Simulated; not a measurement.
Born–Oppenheimer molecular dynamics of AlFH$_{4}$OSi (8 atoms, charge 0, multiplicity 1). It starts at the highest image of a converged band. Of that band: Neighbouring images differ by up to 1.5 eV, so the band resolves the path poorly. A vibrational analysis at the climbing image gives one clearly imaginary mode, 1251i cm⁻¹: a first-order saddle point.

The calculation used RKS PBE0-D4/6-31G* in the program.

```yaml
ensemble: NVE (velocity Verlet)
time_step: 0.5 fs
steps_asked: 200
starting_velocities_drawn_for: 300 K
seed: 10963
```

First frame:

```xyz
8
Properties=species:S:1:pos:R:3
Al -0.103 0.126 0.725
H 1.549 0.606 0.945
F 1.539 -0.031 -0.113
O -1.348 -0.652 -0.128
Si -2.679 -1.340 -0.805
H -3.026 -2.603 -0.096
H -3.844 -0.414 -0.720
H -2.428 -1.652 -2.240
```

Task: How far do the bonds stretch over the last three quarters of this one trajectory? (Pairs bonded in most of those frames.)

Result: 
```csv
bond,mean (Å),spread (Å),shortest,longest
Al1–O4,1.743,0.051,1.66,1.83
H2–F3,0.937,0.026,0.89,0.99
O4–Si5,1.651,0.024,1.60,1.69
Si5–H6,1.495,0.026,1.46,1.54
Si5–H7,1.499,0.036,1.44,1.55
Si5–H8,1.492,0.019,1.46,1.52
```

Pairs bonded in part of these frames only: Al1–F3 15 %.

Mean temperature of the second half: 751 K. The conserved energy stayed within 0.14 meV per atom of its start (net change -0.014 meV per atom), so the integration is sound. The kinetic energy rose, since the run started high on the potential surface and went downhill. It ends in pieces (AlH3OSi + FH), so much of that is their flight and rotation, not heat. A run of 0.1 ps of so small a system gives no equilibrium averages. The orbitals stay closed-shell, which can raise the energy where a bond breaks towards radicals; this wasn't checked here.

Time of the run: 3.8 min on 1 thread of AMD EPYC 9R45 96-Core Processor (Zen 5), on a shared host, peak memory 0.18 GiB.
